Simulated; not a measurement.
All-electron atom: Bk7+ in [Rn] 5f4. Calculated with a radial shooting solver on a logarithmic mesh with Libxc functionals: non-relativistic Kohn-Sham, LDA (Slater exchange, Perdew-Wang correlation), spin-unpolarised, spherical densities, point nucleus; relativity is left out, which matters for an element this heavy.

Normalised radial functions P(r) = r R(r), r in bohr:

r	4f	6p
0.0022	0.0000	0.0049
0.002935	0.0000	0.0083
0.003914	0.0000	0.0141
0.005221	0.0000	0.0236
0.006963	0.0001	0.0385
0.009362	0.0003	0.0616
0.01249	0.0010	0.0933
0.01665	0.0028	0.1331
0.02221	0.0077	0.1742
0.02963	0.0208	0.1995
0.03951	0.0529	0.1803
0.05312	0.1292	0.0834
0.07085	0.2837	-0.0840
0.0945	0.5622	-0.2455
0.126	0.9816	-0.2521
0.1681	1.4686	-0.0117
0.2242	1.8251	0.3138
0.2991	1.8220	0.3407
0.4021	1.3931	-0.1032
0.5363	0.7873	-0.5377
0.7153	0.3059	-0.3561
0.954	0.0748	0.3756
1.272	0.0103	0.9446
1.697	0.0007	0.8910
2.282	0.0000	0.4483
3.043	0.0000	0.1213
4.059	0.0000	0.0152

4f: eigenvalue -646.40 eV, 0 radial nodes, <r> = 0.316 bohr, 90 % of the charge inside 0.485 bohr. 6p: eigenvalue -106.98 eV, 4 radial nodes at r = 0.0620, 0.170, 0.381, 0.832 bohr, <r> = 1.52 bohr, 90 % of the charge inside 2.13 bohr.

Time and hardware: the calculation behind this needed 0.16 s of wall time on one thread (processor not recorded).
